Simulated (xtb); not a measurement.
hexafluorodisilane (F$_{6}$Si$_{2}$), singlet, geometry from GFN2-xTB, atoms displaced at random by about 0.06 Å a coordinate; GFN2-xTB in xtb.

Starting point, a job that works:

Input for xtb:
```
$ xtb mol.xyz --gfn 2 --chrg 0 --uhf 0 --ohess --json

# file mol.xyz
8

F      1.98964176    -0.35962155    -1.23248680
Si     1.07892291    -0.04690303     0.22516963
F      1.79125752     1.18828007     0.84945940
F      1.63726571    -1.35022154     1.04773792
Si    -1.12076755    -0.06063263    -0.12078020
F     -1.61728773     1.21553991    -1.07592551
F     -1.77857902    -1.22133906    -0.80277172
F     -1.86397546     0.21004342     1.23423237
```

It converges to -32.23204 Eh.

Edit:
```diff
-$ xtb mol.xyz --gfn 2 --chrg 0 --uhf 0 --ohess --json
+$ xtb mol.xyz --gfn 3 --chrg 0 --uhf 0 --ohess --json
```

Task: What happens when this is run?

Result: --gfn 3 names no method. The program accepts it and gives the same energy as the correct input, -32.23204 Eh, so here the slip does no harm.

Edit:
```diff
-$ xtb mol.xyz --gfn 2 --chrg 0 --uhf 0 --ohess --json
+$ xtb mol.xyz --gfn 2 --chrg 0 --uhf 0 --ohess --charge=0 --json
```

Task: Predict the outcome of the edited job.

Result: An option is misspelt. The program ignores the option; the run is otherwise unchanged.

Edit:
```diff
-$ xtb mol.xyz --gfn 2 --chrg 0 --uhf 0 --ohess --json
+$ xtb mol.xyz --gfn 2 --chrg 0 --uhf 0 --ohess --iterations 3 --json
```

Task: Predict the outcome of the edited job.

Result: --iterations 3 is too few SCF cycles. The run doesn't converge: `-1- scf: Self consistent charge iterator did not converge`.
